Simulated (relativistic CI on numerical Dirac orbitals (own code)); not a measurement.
Method of calculation: Dirac-Coulomb-Breit CI, orbitals from a KLI potential per configuration, a model potential for QED, unscaled Slater integrals (own radial code, finite nucleus).

CI space (outside the closed core [Kr] 4d10): 4f¹⁴5s²5p⁶5d⁹, 4f¹⁴5s²5p⁶5d⁸5f, 4f¹⁴5s²5p⁵5d¹⁰, 4f¹⁴5s²5p⁶5d⁸6s, 4f¹⁴5s²5p⁶5d⁸5g, 4f¹⁴5s²5p⁵5d⁹5f, 4f¹⁴5s5p⁶5d¹⁰, 4f¹⁴5s²5p⁶5d⁷5f6s, 4f¹⁴5s²5p⁶5d⁸6p, 4f¹⁴5s²5p⁵5d⁹5g, 4f¹⁴5s5p⁶5d⁹5f, 4f¹⁴5s²5p⁶5d⁷6s6p, 4f¹⁴5s²5p⁶5d⁸6d, 4f¹⁴5s²5p⁶5d⁷5f5g, 4f¹⁴5s²5p⁵5d⁹6s, 4f¹⁴5s5p⁶5d⁹5g, 4f¹⁴5s²5p⁶5d⁸6f, 4f¹⁴5s²5p⁶5d⁸7s, 4f¹⁴5s²5p⁵5d⁹6p, 4f¹⁴5s²5p⁶5d⁸7p, 4f¹³5s²5p⁶5d¹⁰, 4f¹⁴5p⁶5d¹⁰5f, 4f¹⁴5p⁶5d¹⁰6p, 4f¹⁴5s²5p⁶5d⁷6s², 4f¹⁴5s²5p⁶5d⁶5f6s², 4f¹⁴5s²5p⁶5d⁶5g6s², 4f¹⁴5s²5p⁵5d⁷5f6s², 4f¹⁴5p⁶5d¹⁰6s, 4f¹⁴5p⁵5d¹⁰5f6s, 4f¹⁴5p⁶5d¹⁰5g, 4f¹⁴5p⁵5d¹⁰5f5g, 4f¹⁴5p⁶5d⁹6s², 4f¹⁴5p⁶5d⁸5f6s², 4f¹⁴5p⁵5d¹⁰6s², 4f¹⁴5p⁶5d⁸5g6s², 4f¹⁴5p⁵5d⁹5f6s². Double excitations out of closed p, d and f shells are left out; levels of such configurations are missing from the list, as are those of other unlisted configurations, and high levels can miss mixing partners.

At this charge energies of transitions that change n are usually good to better than 1 %, and those within a shell (Δn = 0) to a few per cent.

Outline of the computed level scheme of Rg XXXV. Lowest level of each configuration: 4f¹⁴5s²5p⁶5d⁹ ²D5/2 at 0.000 eV; 4f¹⁴5s²5p⁶5d⁸5f ⁴P°3/2 at 193.325 eV; 4f¹⁴5s²5p⁵5d¹⁰ ²P°3/2 at 199.198 eV; 4f¹⁴5s²5p⁶5d⁸6s ⁴F9/2 at 234.345 eV.

Some strong electric-dipole decays among the lowest 45 levels: 4f¹⁴5s²5p⁶5d⁸5f ²F°5/2 → 4f¹⁴5s²5p⁶5d⁹ ²D5/2 (5.1e+11 s⁻¹); 4f¹⁴5s²5p⁶5d⁸5f ²D°3/2 → 4f¹⁴5s²5p⁶5d⁹ ²D5/2 (3.7e+11 s⁻¹); 4f¹⁴5s²5p⁶5d⁸5f ²F°7/2 → 4f¹⁴5s²5p⁶5d⁹ ²D5/2 (2.8e+11 s⁻¹); 4f¹⁴5s²5p⁶5d⁸5f ²F°7/2 → 4f¹⁴5s²5p⁶5d⁹ ²D5/2 (1.9e+11 s⁻¹); 4f¹⁴5s²5p⁵5d¹⁰ ²P°3/2 → 4f¹⁴5s²5p⁶5d⁹ ²D5/2 (1.4e+10 s⁻¹); 4f¹⁴5s²5p⁶5d⁸5f ²F°7/2 → 4f¹⁴5s²5p⁶5d⁹ ²D5/2 (7.7e+09 s⁻¹); 4f¹⁴5s²5p⁶5d⁸5f ⁴H°7/2 → 4f¹⁴5s²5p⁶5d⁹ ²D5/2 (6.6e+09 s⁻¹); 4f¹⁴5s²5p⁵5d¹⁰ ²P°3/2 → 4f¹⁴5s²5p⁶5d⁹ ²D3/2 (4.7e+09 s⁻¹).

LS names give the leading component of a level, which can be under half, so a name can repeat, a term be missing and a line seem to break the LS rules.

Time and hardware: the calculation behind this needed 11 s of wall time on one thread of Arm Neoverse V2. The host was shared with other jobs.
